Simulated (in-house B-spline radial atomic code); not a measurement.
RPA and G0W0 on Hartree-Fock: Ac2+

Configuration [Rn] 7s1, highest spin, mean-field start Hartree-Fock. Computed with an all-electron radial atomic-structure program (B-spline basis): all electrons, scalar-relativistic (spin-free one-electron X2C), finite nucleus, each spin shell either full or empty, empty states to l = 9 with an (l + 1/2)⁻⁴ tail; G0W0 by contour deformation at full frequency.

Without the two-electron picture change, the correlation of inner shells comes somewhat too large for so heavy an element.

RPA overbinds a lone outer s electron by self-correlation, and G0W0 tends to as well.

Command:
```bash
python run_gw.py task.json out
```
Settings (radii: box in bohr, nucleus in fm):
```
Z                        89
electrons                87
configuration            [Rn] 7s1
hamiltonian              x2c
method                   hf
lmax                     9
rms_radius               5.66974
spin_polarised           True
box_radius               17.55
intervals                68
ion_configuration        [Xe] 4f14 5d10 6s2 6p6
```

Run time, properties included: 25 s on 1 thread of Arm Neoverse N1, with other jobs on the host.

Energies (hartree):

```tsv
term	value
mean-field total	-25704.24487
Hartree-Fock functional on these orbitals	-25704.24487
direct second order	-8.218
second-order exchange	2.0426
SOSEX correction	1.9497
```

(1) What is the RPA correlation energy, and what remains with SOSEX?

Quasi-particle levels (eV):

```json
{"level": "7s up", "occupied": "yes", "mean field": "-16.671", "Σx - vxc": "0.00", "Σc": "?", "QP weight": "?", "G0W0": "?"}
{"level": "6p down", "occupied": "yes", "mean field": "-39.24", "Σx - vxc": "0.00", "Σc": "-0.72", "QP weight": "0.944", "G0W0": "-39.96"}
{"level": "6p up", "occupied": "yes", "mean field": "-39.41", "Σx - vxc": "0.00", "Σc": "-0.67", "QP weight": "0.933", "G0W0": "-40.07"}
{"level": "7s down", "occupied": "no", "mean field": "-10.388", "Σx - vxc": "0.00", "Σc": "-1.24", "QP weight": "0.958", "G0W0": "-11.632"}
```

G0W0 = mean field + (Σx - vxc) + Σc, with Σc (partial-wave tail included) taken at the quasi-particle energy. Only the outer levels were computed. Levels of low weight are left out.

(2) Where does G0W0 put 7s up?

(3) What does it cost to remove one electron (to [Xe] 4f14 5d10 6s2 6p6) by differences of total energies, each species on its own start (correlation terms add to the Hartree-Fock functional)?

## Answers

(1) RPA gives -7.3981 hartree (-2.31 eV per electron); RPA + SOSEX gives -5.4484, and the second-order doubles (MP2) -6.1755 hartree. RPA lacks exchange-type terms and so overcorrelates at short range.

(2) At -17.751 eV, with Σc = -1.08 eV and a quasi-particle weight of 0.969. The tabulated removal energy is 17.436 ± 0.006 eV (NIST, semi-empirical); the calculation leaves out spin-orbit coupling, Breit and QED terms, and what these don't explain is the method's own error.

(3) Hartree-Fock functional 16.603 eV, + RPA 17.550 eV, + RPA + SOSEX 17.225 eV, + second order 17.601 eV. Tabulated: 17.436 ± 0.006 eV (NIST, semi-empirical); the calculation leaves out spin-orbit coupling, Breit and QED terms, and what these don't explain is the method's own error.
